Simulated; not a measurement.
`[SiH3]/C=C\[SiH2]Cl` + `CN[SiH2]F` → `CN([SiH2]F)[SiH2]Cl` + `C=C[SiH3]`  (ligand exchange at the Si–C bond)

Isolated molecules relaxed with PBE0-D4/def2-TZVP; ΔE leaves out vibrations. CBS: MP2 limit from def2 TZ/QZ plus the TZ coupled-cluster correction, frozen cores. Functionals use def2-TZVPP. Each species was taken in one conformer, which may not be the lowest.

| level | ΔE (kcal/mol) |
| --- | --- |
| r2SCAN-D4 | -16.5 |
| ωB97X-V | -16.7 |
| PBE0 | -15.3 |
| HF/def2-TZVPP | -18.5 |
| SCS-MP2/def2-TZVPP | -18.0 |
| CCSD/def2-TZVPP | -17.7 |
| SCS-MP2/def2-QZVPP | -17.9 |
| MP2/CBS(def2) | -17.7 |

(1) What does CCSD(T)/CBS give? (Estimate.)

Largest T1 diagnostic among the species: 0.011.

Answers

(1) Computed: -17.2 kcal/mol. The listed levels differ from it by 0.7, 0.5, 1.9, -1.3, -0.8, -0.5, -0.7, -0.5 kcal/mol.

From PBE to PBE0 (25 % exact exchange), in def2-TZVPP and without D4, ΔE moves by −0.9 kcal/mol.

CCSD(T)/CBS has its own doubt, a few kJ/mol and more with outer-core shells, so smaller differences from it don't rank the levels.

Wall times of runs on species here: PBE0-D4/def2-TZVP vibrational analysis (2 runs), 65 s to 3.2 min each. They ran on 2 threads of AMD EPYC 7R13 (where recorded). Some shared hosts; development build.
